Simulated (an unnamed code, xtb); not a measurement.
One start, two levels: C4H4B2 (intended: SMILES b1cbccc1), unrefined distance-geometry conformer 3.

```xyz
10

B     -1.4826     0.4043    -0.5761
C     -1.0764    -1.0923    -0.9227
B      0.2820    -1.5096    -0.5008
C      1.2108    -0.5221     0.1097
C      0.7364     0.6882     0.6078
C     -0.5770     1.0987     0.3861
H     -1.7941    -1.7033    -1.4321
H      2.2747    -0.6803     0.2000
H      1.3711     1.3589     1.1882
H     -0.9451     1.9573     0.9397
```
Charge 0, spin multiplicity 1.

With GFN2-xTB in xtb the first stationary point (minimum) lies 28.9 kcal/mol below the start; the intended bonds are there; point group C2v.

Task: What does PBE0-D3(BJ)/def2-TZVP, restricted as run in the unnamed code give from the same start?

Result: The same connectivity: the first stationary point (minimum) lies 54.2 kcal/mol below the start; the intended bonds are there; point group C2v.
Distances (Å): B1–C2 1.439, B1–C6 1.442, C2–B3 1.439, C2–H7 1.076, B3–C4 1.442, C4–C5 1.411, C4–H8 1.077, C5–C6 1.411, C5–H9 1.090, C6–H10 1.077; angles (°): C2–B1–C6 145.0, B1–C2–B3 89.9, B1–C2–H7 135.1, B3–C2–H7 135.1, C2–B3–C4 145.0, B3–C4–C5 106.3, B3–C4–H8 133.0, C5–C4–H8 120.7, C4–C5–C6 127.5, C4–C5–H9 116.2, C6–C5–H9 116.2, B1–C6–C5 106.3, B1–C6–H10 133.0, C5–C6–H10 120.7.  Bonds are judged by distance (1.2 times the sum of covalent radii, 1.32 for bridging hydrogen, 1.5 where pieces are held stiffly; atoms across a flat four-ring of two O, N, S or halogen bridges, and doubly bridged s-block atoms, are not joined).
